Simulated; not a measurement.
Results of a calculation; reference values are marked as such.
Fractional charge and spin in the 6p shell of lawrencium: the spin-up occupation runs from 2 to 3 and the spin-down occupation from 2 to 3; the fullest corner is Lr3+, [Hg] 5f14 6p(up 3, down 3). Level of theory: scalar-relativistic Kohn-Sham, BLYP, spin-polarised, spherical densities, point nucleus (a radial shooting solver on a logarithmic mesh with Libxc functionals). Energy (eV) above the fullest corner. The planes named below are the two flat planes that join the four corners, with an edge along up + down = one added electron.

\begin{tabular}{lrrrrr}
down \ up & 2 & 2.25 & 2.5 & 2.75 & 3 \\ \hline
2 & 138.576 & 118.078 & 98.477 & 79.764 & 61.934 \\
2.25 & 118.078 & 98.526 & 79.862 & 62.078 & 45.167 \\
2.5 & 98.477 & 79.862 & 62.125 & 45.261 & 29.261 \\
2.75 & 79.764 & 62.078 & 45.261 & 29.307 & 14.208 \\
3 & 61.934 & 45.167 & 29.261 & 14.208 & 0.000 \\
\end{tabular}

Corners above the fullest one (they belong to Lr4+ and the next ion): (up 3, down 2) 61.934 eV, (up 2, down 3) 61.934 eV, (up 2, down 2) 138.58 eV. With half an added electron in each spin the energy lies 0.191 eV from the planes, and with half an added electron in spin up alone -1.778 eV. The planes are only a guide here: the flat-plane condition holds for ground states with one frontier orbital, while this shell lies below other occupied shells, so the corners above the fullest one are inner-hole states and not the ground states of those ions.

Timing: 15 timed runs behind this took 0.5 to 5.7 s of wall time each (median 0.52 s), on one thread (processor not recorded).
